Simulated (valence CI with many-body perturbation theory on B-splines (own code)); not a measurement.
# Hyperfine factors and g values of Mt CIII

Calculated by relativistic CI+MBPT: five valence electrons over a frozen Dirac-Fock core [He], a basis of 11 s, 11 p, 10 d, 8 f, 5 g, 2 h functions for each j, with the one-electron correlation potential Σ1, the two-electron term Σ2, the three-electron term Σ3, Breit, model QED; selected CI, second order for the rest, scaled by the run's own slope (own B-spline code, finite nucleus).

No measured spectrum was set against this ion. As an estimate, large intervals hold to a few tenths of a per cent, small ones and those within an open d or f shell to about a per cent. Among the levels kept, up to 4900 cm⁻¹ of a level comes from second order outside the variational space, and about a tenth of that is noise between levels of different J, which matters for small intervals.

A/g_I is the dipole constant over the nuclear g factor μ/I (μ in nuclear magnetons, uniformly magnetised nucleus), B/Q the quadrupole constant per barn. Both hold the static response of the core; the bare values leave it out. Large factors of s and p1/2 electrons are usually good to 5 to 10 %; those of open d and f shells near neutrality can be off by tens of per cent, and small factors of p3/2, d and f electrons come from cancelling terms and can be off by a factor of two or in sign, in half-filled shells by more. B is blank for J = 1/2, where it vanishes, and for nearly pure S terms. Energies count from the lowest level.

Levels are named by their leading jj configuration (3d3/2^4 stands for four electrons in 3d with j = 3/2), which in mixed levels can hold well under half, so a name can repeat and another be missing. Letters in brackets count levels of one name in rising energy.

```tsv
Level	E (Ry)	g	A/g_I (MHz)	A/g_I bare	B/Q (MHz/b)	B/Q bare
(2s^2 2p1/2^2 2p3/2) J=3/2	0.0	1.256	3020000	3080000	6540000	6550000
(2s^2 2p1/2 2p3/2^2) J=3/2	702.2	1.396	-1.32e+07	-1.31e+07	143000	143000
(2s^2 2p1/2 2p3/2^2) J=5/2	703.2	1.109	1.93e+07	1.93e+07	-5880	-5890
(2s^2 2p1/2 2p3/2^2) J=1/2	711.2	0.534	8.44e+07	8.42e+07		
(2s 2p1/2^2 2p3/2^2) J=5/2	748.1	1.381	4.44e+07	4.40e+07	339000	339000
(2s 2p1/2^2 2p3/2^2) J=1/2	762.3	1.886	2.10e+08	2.08e+08		
(2s 2p1/2^2 2p3/2^2) J=3/2	762.5	1.128	-3.84e+07	-3.79e+07	-288000	-288000
(2s^2 2p1/2^2 3s) J=1/2	1338.1	1.953	6.04e+07	6.00e+07		
(2s^2 2p1/2^2 3p1/2) J=1/2	1352.0	0.612	2.59e+07	2.59e+07		
(2s^2 2p3/2^3) J=3/2	1417.9	1.249	3070000	3130000	-6740000	-6750000
(2s 2p1/2 2p3/2^3) J=3/2 [a]	1456.0	1.558	4.32e+07	4.28e+07	-5110000	-5110000
(2s 2p1/2 2p3/2^3) J=5/2	1458.7	1.231	6.09e+07	6.06e+07	-6980000	-6990000
(2s 2p1/2 2p3/2^3) J=3/2 [b]	1469.2	0.934	1380000	1670000	-2580000	-2580000
(2s 2p1/2 2p3/2^3) J=1/2	1469.4	1.292	-9.36e+07	-9.27e+07		
(2p1/2^2 2p3/2^3) J=3/2	1520.2	1.253	2890000	3040000	-6610000	-6620000
(2s^2 2p1/2^2 3p3/2) J=3/2	1560.0	1.299	960000	985000	2180000	2180000
(2s^2 2p1/2^2 3d3/2) J=3/2	1570.3	0.763	540000	540000	406000	408000
(2s^2 2p1/2^2 3d5/2) J=5/2	1613.4	1.168	174000	173000	375000	377000
(2s^2 2p1/2^2 4s) J=1/2	2022.5	1.975	2.42e+07	2.41e+07		
(2s^2 2p1/2^2 4p1/2) J=1/2	2027.9	0.637	1.06e+07	1.06e+07		
(2s^2 2p1/2 2p3/2 3s) J=3/2 [a]	2044.1	1.614	5120000	5060000	4360000	4370000
(2s^2 2p1/2 2p3/2 3s) J=5/2	2044.9	1.249	3.09e+07	3.08e+07	6550000	6560000
(2s^2 2p1/2 2p3/2 3s) J=1/2	2045.4	1.258	-4.33e+07	-4.30e+07		
(2s^2 2p1/2 2p3/2 3s) J=3/2 [b]	2046.0	0.889	1.96e+07	1.97e+07	3630000	3630000
(2s^2 2p1/2 2p3/2 3p1/2) J=1/2	2057.4	1.701	-3.18e+07	-3.16e+07		
(2s^2 2p1/2 2p3/2 3p1/2) J=3/2 [a]	2057.6	1.073	1.53e+07	1.54e+07	1290000	1290000
(2s^2 2p1/2 2p3/2 3p1/2) J=5/2	2057.9	0.983	2.40e+07	2.40e+07	6510000	6520000
(2s^2 2p1/2 2p3/2 3p1/2) J=3/2 [b]	2066.0	1.252	4880000	4930000	6610000	6620000
(2s 2p1/2^2 2p3/2 3s) J=5/2	2085.3	1.522	5.60e+07	5.56e+07	6610000	6610000
(2s 2p1/2^2 2p3/2 3s) J=3/2 [a]	2089.4	1.352	6.24e+07	6.19e+07	3310000	3320000
(2s 2p1/2^2 2p3/2 3s) J=1/2	2098.1	0.804	-8.54e+07	-8.44e+07		
(2s 2p1/2^2 2p3/2 3s) J=3/2 [b]	2099.9	1.333	-2.14e+07	-2.11e+07	4820000	4820000
(2s 2p1/2^2 2p3/2 3p1/2) J=5/2	2099.9	1.255	4.91e+07	4.87e+07	6540000	6550000
(2s 2p1/2^2 2p3/2 3p1/2) J=3/2 [a]	2100.5	1.577	6.16e+07	6.11e+07	4510000	4510000
(2s 2p1/2^2 2p3/2 3p1/2) J=3/2 [b]	2111.7	0.928	-2.47e+07	-2.43e+07	3540000	3550000
(2s 2p1/2^2 2p3/2 3p1/2) J=1/2	2111.8	1.248	-7.39e+07	-7.30e+07		
(2s^2 2p1/2^2 4p3/2) J=3/2	2113.7	1.314	663000	672000	977000	978000
(2s^2 2p1/2^2 4d3/2) J=3/2	2117.6	0.781	-21300	-17400	227000	227000
(2s^2 2p1/2^2 4d5/2) J=5/2	2136.0	1.182	80400	80300	170000	170000
(2s^2 2p1/2^2 4f5/2) J=5/2	2137.5	0.838	56800	56900	52400	52600
```

A run of the calculation behind this took 88 s on one thread of Arm Neoverse V1. The host was shared with other jobs, which can slow a run.
